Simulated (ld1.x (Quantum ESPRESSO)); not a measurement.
**protactinium (Pa), RRKJ: configuration errors across variants**

| Property | Result |
| --- | --- |
| Element | protactinium (Pa) |
| Generator | ld1.x (Quantum ESPRESSO) 7.5 |
| Type | norm-conserving RRKJ (Kleinman–Bylander form) |
| Functional | PBE |
| Relativity | fully relativistic |
| Frozen core | [Xe] 4f14 5d10 |
| Valence charge | 13 |
| Reference configuration | 5f2 6s2 6p6 6d2 7s1 7p0 |
| Partial waves | 6s (bound): rc 2.60 bohr; 6d (bound): rc 3.60 bohr; 5f (bound): rc 1.55 bohr; 6p (bound): rc 2.45 bohr |
| Local potential | the p channel |
| Core correction | none |
| rho0 | 0.005 |

Open shells are filled in proportion to 2j + 1 (rel_dist='average').

Occupied shells without a wave of their own: 7s. They enter only through the test configuration that unscreens the potential.

All-electron excitation energies from the reference (eV): (1) 5f2 6s2 6p6 6d1 7s2 7p0 -1.856; (2) 5f2 6s2 6p6 6d1 7s1 7p0 4.741; (3) 5f2 6s2 6p6 6d1 7s0 7p0 16.564; (4) 5f2 6s2 6p6 6d0 7s0 7p0 34.413; (5) 5f2 6s2 6p5 6d1 7s2 7p0 25.506.

For the base: The 7s level has no wave, so the channel is fitted at the deeper level alone: the likely source of the large errors.

Tests that are not counted but printed errors over 1 eV. “base”: 5f2 6s2 6p6 6d1 7s1 7p1 (solver errors, printed error -1.7 eV). “wave 6p (bound): rc 2.45 bohr becomes 6p (bound): rc 1.64 bohr”: 5f2 6s2 6p6 6d0 7s2 7p1 (solver errors, printed error -1.5 eV); 5f2 6s2 6p6 6d1 7s1 7p1 (solver errors, printed error -1.7 eV). “wave 6p (bound): rc 2.45 bohr becomes 6p (bound): rc 1.86 bohr”: 5f2 6s2 6p6 6d0 7s2 7p1 (solver errors, printed error -1.7 eV); 5f2 6s2 6p6 6d1 7s1 7p1 (solver errors, printed error -1.7 eV). “wave 6p (bound): rc 2.45 bohr becomes 6p (bound): rc 2.32 bohr”: 5f2 6s2 6p6 6d0 7s2 7p1 (solver errors, printed error -1.2 eV); 5f2 6s2 6p6 6d1 7s1 7p1 (solver errors, printed error -1.7 eV). “wave 6p (bound): rc 2.45 bohr becomes 6p (bound): rc 2.64 bohr”: all (the test run did not reproduce the reference configuration, from which every error is measured).

4 further variants failed, have other tests or too few solved ones, and are left out.

The file “base” misses its own reference levels by 5.8 eV. The file “wave 6p (bound): rc 2.45 bohr becomes 6p (bound): rc 1.64 bohr” misses its own reference levels by 5.9 eV. The file “wave 6p (bound): rc 2.45 bohr becomes 6p (bound): rc 1.86 bohr” misses its own reference levels by 5.8 eV. The file “wave 6p (bound): rc 2.45 bohr becomes 6p (bound): rc 2.32 bohr” misses its own reference levels by 5.8 eV. The file “wave 6p (bound): rc 2.45 bohr becomes 6p (bound): rc 2.64 bohr” misses its own reference levels by 5.8 eV.

Errors AE − PS in meV (a dash: test not solved or not reliable):

| change | (1) | (2) | (3) | (4) | (5) | bound ghosts |
| --- | --- | --- | --- | --- | --- | --- |
| base | +727 | -11 | -1263 | -1693 | +1635 | not determined |
| wave 6p (bound): rc 2.45 bohr becomes 6p (bound): rc 1.64 bohr | +224 | -4.2 | -389 | -524 | +864 | not determined |
| wave 6p (bound): rc 2.45 bohr becomes 6p (bound): rc 1.86 bohr | +132 | -3.2 | -229 | -308 | +641 | not determined |
| wave 6p (bound): rc 2.45 bohr becomes 6p (bound): rc 2.32 bohr | +470 | -7.7 | -812 | -1091 | +1197 | not determined |
| wave 6p (bound): rc 2.45 bohr becomes 6p (bound): rc 2.64 bohr | – | – | – | – | – | not determined |

Give the same row for: wave 6p (bound): rc 2.45 bohr becomes 6p (bound): rc 2.06 bohr.

+195, -4.0, -337, -452, +750; bound ghosts: not determined. Not counted: 5f2 6s2 6p6 6d0 7s2 7p1 (solver errors, printed error -1.6 eV); 5f2 6s2 6p6 6d1 7s1 7p1 (solver errors, printed error -1.7 eV).

Timing: 6 timed runs behind this took 3 to 11 s of wall time each (median 3 s), on one thread (processor not recorded).
